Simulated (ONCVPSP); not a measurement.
# Building the ONCV potential for No (PW91, scalar-relativistic).

* Element: No
* Generator: ONCVPSP 4.0.1
* Type: optimised norm-conserving Vanderbilt (ONCV)
* Functional: PW91
* Relativity: scalar-relativistic
* Frozen core: [Xe] 4f14 5d10
* Valence charge: 24
* Reference configuration: 5f14 6s2 6p6 7s2
* Partial waves: 6s+7s: rc 2.30 bohr, ncon 4, nbas 9, qcut 4.2 1/bohr, 2 projectors; 6p: rc 1.85 bohr, ncon 4, nbas 8, qcut 7.2 1/bohr, 2 projectors, debl 1.4 Ha; d scattering state at 0.22 Ha: rc 2.35 bohr, ncon 5, nbas 9, qcut 3.8 1/bohr, 2 projectors, debl 3.3 Ha; 5f: rc 1.25 bohr, ncon 5, nbas 10, qcut 14 1/bohr, 1 projector
* Local potential: polynomial inside 1.00 bohr (lpopt 2, dvloc0 3 Ha)
* Core correction: none

In the d channel the program set the typed energies aside and used 0.050, 3.350 Ha.

Poles of the logarithmic derivatives, all-electron (AE) and pseudo (PS). s: poles at -2.3, 2.6 (AE) and -2.3, 1.2, 2.8 (PS) Ha. p: poles at 0.2 (AE) and 0.2 (PS) Ha. d: poles at 1.1 (AE) and 1.1 (PS) Ha. f: poles at 1.3 (AE) and 1.3 (PS) Ha. Test radii: s 2.33, p 1.88, d 2.38, f 1.27 bohr.

- Cutoffs needed: 78 Ha and 87 Ha (the cutoffs (Ha) at which the residual kinetic energy of the hardest occupied pseudo-wave falls to 1 and 0.1 mHa per electron)
- Ghost test: no bound ghost flagged; GHOST(+) flagged for s at 35.4 eV, p at 201.7 eV
- Configuration tests: 1 of 4 tests not solved or not reliable

Cost: the ONCVPSP run behind this took 6.9 s on one thread (processor not recorded).
